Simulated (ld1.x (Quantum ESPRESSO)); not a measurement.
## Building the ultrasoft potential for phosphorus (P) (revPBE, non-relativistic).

ld1.x (Quantum ESPRESSO) 7.5 input, shortened:

```
&input
   title='P', zed=15., rel=0, dft='REVPBE', iswitch=3,
   config='[Ne] 3s2 3p2.5'
 /
 &inputp
   pseudotype=3, tm=.true., lloc=-2, rcloc=1.45,
   nlcc=.false.,
   which_augfun='PSQ', rmatch_augfun_nc=.true.
 /
4
3S  1  0   2.00   0.00  1.75  1.95  0.0
3S  1  0   0.00  -0.50  1.75  1.95  0.0
3P  2  1   2.50   0.00  1.75  2.00  0.0
3P  2  1   0.00   3.15  1.75  2.00  0.0
 &test
   configts(1)='3s2 3p2.5'
 /
```

All-electron outer shells of the reference configuration (revPBE, non-relativistic, ld1.x):

```
shell  level (eV)  outermost node (bohr)  outermost maximum (bohr)
   3s      -18.33                   0.66                      1.58
   3p       -9.65                   0.64                      1.81
```

Q: Estimate the cutoffs (Ry, on a coarse ladder) from which the occupation-weighted sum of valence levels, in a spherical-Bessel basis at the reference potential, stays within 10 and 1 mRy of its value at 400 Ry.

A: 12 Ry and 18 Ry.

Q: What does a ghost test show?

A: No extra level below or beside the all-electron valence levels (s, p, d, f tested).

Q: Is the overlap operator S = 1 + Σ q|β⟩⟨β| positive definite (Bessel basis up to 400 Ry)?

A: Yes: its lowest eigenvalue is 0.44 (s channel).

Q: Which valence shell sets the plane-wave cutoff?

A: 3p: its level needs 15 Ry to come within 1 mRy, against 8 Ry for 3s.

Its largest configuration-test error is -0.3 meV (3s2 3p2). Test run stopped at test 4 of 7 (negative rho), 1 before it not solved. Not counted: 3s2 3p1 (pseudo-atom not self-consistent, printed error +3.2 meV).

Cost: the run behind this took 2.1 s on one thread (processor not recorded).
